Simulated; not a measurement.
Results of a calculation; reference values are marked as such.
Species: the thorium ion Th84+. Configuration: [He] 2s2 2p1 4p1 (not the ground configuration). Code: a radial shooting solver on a logarithmic mesh with Libxc functionals. Model: Dirac Kohn-Sham, PBEsol, spin-unpolarised, spherical densities, point nucleus; open shells fill j = l - 1/2 first.

Spin-orbit splittings of the eigenvalues, e(l+1/2) - e(l-1/2), with zeta = 2 splitting/(2l+1) and mean radii in bohr:

| shell | occ. | splitting (eV) | zeta (eV) | <r> j=l-1/2 | <r> j=l+1/2 |
|---|---|---|---|---|---|
| 2p | 1 | 3747 | 2498 | 0.04561 | 0.05486 |
| 4p | 1 | 450.1 | 300.1 | 0.2393 | 0.2571 |

Timing: the calculation behind this took 0.07 s of wall time on one thread (processor not recorded).
